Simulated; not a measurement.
`C[SiH2]N[SiH2]F` + `PS` → `C[SiH2]SP` + `N[SiH2]F`  (ligand exchange at the Si–N bond)

Program: an electronic-structure code. Geometries: PBE0-D4/def2-TZVP. ΔE: electronic, gas phase. CCSD(T)/CBS adds triple-zeta CCSD(T) − MP2 to the extrapolated MP2 energy (def2 sets, frozen cores). This one scheme is used for every species. Each species was taken in one conformer, which may not be the lowest.

`C[SiH2]N[SiH2]F`:

Cartesian coordinates in Å:
```
C -0.443 1.824 -1.027
Si 0.313 0.944 0.431
N -0.383 -0.625 0.709
Si 0.298 -2.151 0.379
F 0.059 -2.617 -1.137
H -0.311 1.242 -1.942
H -1.514 1.986 -0.878
H 0.025 2.802 -1.170
H 0.138 1.782 1.649
H 1.762 0.702 0.203
H -1.353 -0.634 0.993
H -0.355 -3.175 1.226
H 1.763 -2.081 0.563
```

`PS`:

```xyz
5

P     0.743    0.184    0.240
S    -1.146   -0.154   -0.654
H     0.964   -1.137    0.709
H     0.271    0.633    1.501
H    -0.831    0.474   -1.797
```

`C[SiH2]SP`:

Z-matrix (Å, degrees):
```
C
Si 1 1.864
H 1 1.092 2 110.9
H 1 1.092 2 110.9 3 -120.6
H 1 1.093 2 110.0 3 119.7
S 2 2.141 1 108.9 3 60.3
H 2 1.488 1 111.4 3 180.0
H 2 1.488 1 111.4 3 -59.4
P 6 2.118 2 99.9 1 -179.8
H 9 1.423 6 99.1 2 -47.2
H 9 1.423 6 99.1 2 47.3
```

`N[SiH2]F`:

Cartesian coordinates in Å:
```
N 0.444 -0.804 0.505
Si -0.377 0.469 -0.259
F 0.531 1.358 -1.239
H 0.666 -1.659 0.023
H 1.050 -0.650 1.293
H -0.871 1.394 0.784
H -1.442 -0.108 -1.107
```

| level | ΔE (kJ/mol) |
| --- | --- |
| HF/def2-TZVPP | 5.5 |
| HF/CBS(def2) | 6.8 |

**Question.** What does CCSD(T)/CBS give? (Estimate.)

**Answer.** The calculation gave: -6.2 kJ/mol. The listed levels differ from it by 11.7, 13.0 kJ/mol.

Largest T1 diagnostic among the species: 0.012.

In def2-TZVPP, CCSD(T) changes the Hartree–Fock value by −8.3 kJ/mol (the triples alone add −2.6 kJ/mol) and MP2 changes it by −13.0 kJ/mol.

CCSD(T)/CBS has its own doubt, a few kJ/mol and more with outer-core shells, so smaller differences from it don't rank the levels.

Wall-clock times of runs on species here (5 to 13 atoms): PBE0-D4/def2-TZVPP single point (4 runs), 1.1 to 3.9 s each; PBE0-D4/def2-TZVP relaxation (4 runs), 6 to 47 s each; PBE0-D4/def2-TZVP vibrational analysis (3 runs), 20 s to 1.8 min each; CCSD(T)/def2-TZVPP single point (4 runs), 4.2 s to 4.8 min each. They ran on 2 to 4 threads of Arm Neoverse V1 or Arm Neoverse V2 (where recorded). Some hosts were shared with other jobs. The program was a development build.
